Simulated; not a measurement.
Results of a calculation; reference values are marked as such.
All-electron atom: No in [Rn] 5f14 7s2 (the NIST ground configuration). Code: a radial shooting solver on a logarithmic mesh with Libxc functionals. Model: non-relativistic Kohn-Sham, PBE, spin-polarised, spherical densities, point nucleus; relativity is left out, which matters for an element this heavy.

Normalised radial functions P(r) = r R(r), r in bohr:

r	5f	7s
0.0009489	0.0000	0.0089
0.001114	0.0000	0.0103
0.001317	0.0000	0.0119
0.001546	0.0000	0.0137
0.001829	0.0000	0.0157
0.002146	0.0000	0.0178
0.002538	0.0000	0.0201
0.002979	0.0000	0.0225
0.003524	0.0000	0.0250
0.004135	0.0000	0.0273
0.004853	0.0000	0.0294
0.00574	0.0000	0.0312
0.006736	0.0000	0.0321
0.007969	0.0001	0.0321
0.009352	0.0002	0.0306
0.01106	0.0003	0.0271
0.01298	0.0006	0.0217
0.01536	0.0011	0.0133
0.01802	0.0019	0.0029
0.02132	0.0035	-0.0102
0.02502	0.0061	-0.0239
0.02959	0.0107	-0.0376
0.03473	0.0180	-0.0476
0.04075	0.0296	-0.0518
0.04821	0.0490	-0.0470
0.05657	0.0769	-0.0319
0.06692	0.1198	-0.0054
0.07853	0.1764	0.0257
0.0929	0.2539	0.0559
0.109	0.3428	0.0716
0.129	0.4437	0.0643
0.1513	0.5315	0.0312
0.179	0.5906	-0.0228
0.2101	0.5881	-0.0735
0.2465	0.5042	-0.0992
0.2916	0.3149	-0.0800
0.3422	0.0458	-0.0178
0.4049	-0.2948	0.0680
0.4751	-0.6216	0.1297
0.562	-0.9039	0.1356
0.6595	-1.0669	0.0737
0.7802	-1.1079	-0.0398
0.9156	-1.0385	-0.1510
1.083	-0.8900	-0.2240
1.271	-0.7163	-0.2241
1.503	-0.5332	-0.1462
1.764	-0.3784	-0.0142
2.07	-0.2525	0.1451
2.449	-0.1540	0.3073
2.874	-0.0896	0.4301
3.4	-0.0469	0.5089
3.99	-0.0233	0.5301
4.72	-0.0101	0.4925
5.539	-0.0040	0.4089
6.552	-0.0013	0.2967
7.689	-0.0004	0.1944
9.096	-0.0001	0.1090
10.67	0.0000	0.0541
12.63	0.0000	0.0216
14.82	0.0000	0.0075

5f: eigenvalue -15.783 eV, 1 radial node at r = 0.351 bohr, <r> = 0.971 bohr, 90 % of the charge inside 1.53 bohr. 7s: eigenvalue -3.382 eV, 6 radial nodes at r = 0.0187, 0.0689, 0.167, 0.355, 0.739, 1.79 bohr, <r> = 4.56 bohr, 90 % of the charge inside 6.71 bohr.

The calculation behind this took 0.26 s on one thread (processor not recorded).
